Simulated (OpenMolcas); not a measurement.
Predicting a hybrid from its neighbours: CH4F2NSi

The species is CH4F2NSi (9 atoms), meant as a doublet with charge 0. SMILES: `[CH2][Si](N)(F)F`. The shape is that of a PBE0-D4/def2-TZVP optimisation. This is one conformer, not always the lowest.

The vertical energy of the quartet above the doublet y, in eV, basis def2-SVP; a is the functional's share of exact exchange. Programs: OpenMolcas 26.06.

| functional | program | a | y (eV) |
| --- | --- | --- | --- |
| UTPSS | OpenMolcas | 0 | 7.06 |
| UBLYP | OpenMolcas | 0 | 6.94 |
| UB3LYP | OpenMolcas | 0.2 | 7.16 |
| UPBE0 | OpenMolcas | 0.25 | ? |
| UBHLYP | OpenMolcas | 0.5 | 7.28 |

Fit y = c + s·a to the known rows and predict UPBE0.


1. Means of the 4 rows: a = 0.1750, y = 7.110.
2. Σ(Δa)² = 0.1675, Σ(Δa·Δy) = 0.095, so the slope is 0.095/0.1675 = 0.56716.
3. Intercept: 7.110 − (0.56716) × 0.1750 = 7.011. The largest residual of the fit is 0.071.
4. UPBE0: 7.011 + (0.56716) × 0.25 = 7.15 eV.

The run gave 7.21 eV, so the prediction is off by -0.06 eV, within the largest residual. The rows mix families of semi-local functionals, which the line can't see.

Timing: 10 timed runs behind this (inputs of 9 atoms) took 45 to 84 s of wall time each (median 49 s), on one thread of Intel Xeon Platinum 8375C (Ice Lake). Launch command of the longest: `pymolcas calc.input > calc.log`. The hosts were shared, so the times are rough.
